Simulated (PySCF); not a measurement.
Species: C7H6N2.
Cartesian coordinates in Å at the PBE0-D3(BJ)/def2-TZVP level; atoms count from 1:
```
atom  x, y, z in Å
C1     1.7491    0.5179    0.7902
C2     1.5467   -0.8921    0.8116
C3     0.4110   -1.4296    0.3142
N4    -0.5491   -0.6072   -0.2133
C5    -1.7605   -0.8829   -0.7686
N6    -2.3723    0.2137   -1.1515
C7    -1.5527    1.2470   -0.8462
C8    -0.3925    0.7830   -0.2538
C9     0.7967    1.3356    0.2670
H10    2.6654    0.9306    1.1925
H11    2.2996   -1.5489    1.2261
H12    0.1963   -2.4895    0.3004
H13   -2.1342   -1.8906   -0.8639
H14   -1.8181    2.2709   -1.0585
H15    0.9263    2.4102    0.2389
```

Computed with PySCF at wB97X-D/pcSseg-2, non-relativistic, on one gas-phase PBE0-D3(BJ)/def2-TZVP geometry that isn't relaxed in the solvent. The solvent is an IEF-PCM continuum (Bondi radii, 1.10 Å for H, scaled by 1.2). Specific hydrogen bonds and non-electrostatic terms are outside this model.

Gas phase at wB97X-D/pcSseg-2: HOMO -7.52 eV, LUMO 0.54 eV, dipole 3.54 D.

What does the continuum do to the energy, the frontier levels and the dipole at wB97X-D/pcSseg-2 in chloroform?

```tsv
solvent	ε	E(solvent) − E(gas) (kJ/mol)	polarisation term (kJ/mol)	distortion of the solute (kJ/mol)	HOMO (eV)	LUMO (eV)	dipole (D)
chloroform	4.711	-22.67	-26.35	3.68	-7.49	0.64	4.60
```

The first energy column is the sum of the next two and covers electrostatics alone.

Which radius a makes the point-dipole formula ΔE = −[(ε − 1)/(2ε + 1)]·μ²/a³ give the value in chloroform, with the gas-phase dipole?

μ = 1.391 au and |ΔE| = 0.00863 Eh give a = 2.28 Å; the farthest nucleus lies 3.10 Å from the centroid of the nuclei, so such a sphere wouldn't even hold the nuclei. The formula assumes a rigid point dipole at the centre of a sphere.

Give the dipole vector in the frame of the coordinates (D, pointing from negative to positive charge), gas and chloroform.

Gas (2.96, -1.20, 1.51), solvent (3.83, -1.61, 1.96). Its length changes by +30 % and its direction by less than 1°.

The pairwise dispersion term of wB97X-D wasn't added to the energies; at a given geometry it leaves orbitals and properties as they are.

Of two timed runs behind this (wB97X-D/pcSseg-2 NMR shielding; inputs of 15 atoms), the shorter took 2.8 min of wall time and the longer 2.9 min, on 2 threads of Intel Xeon at 2.5 GHz. The hosts were shared with other jobs.
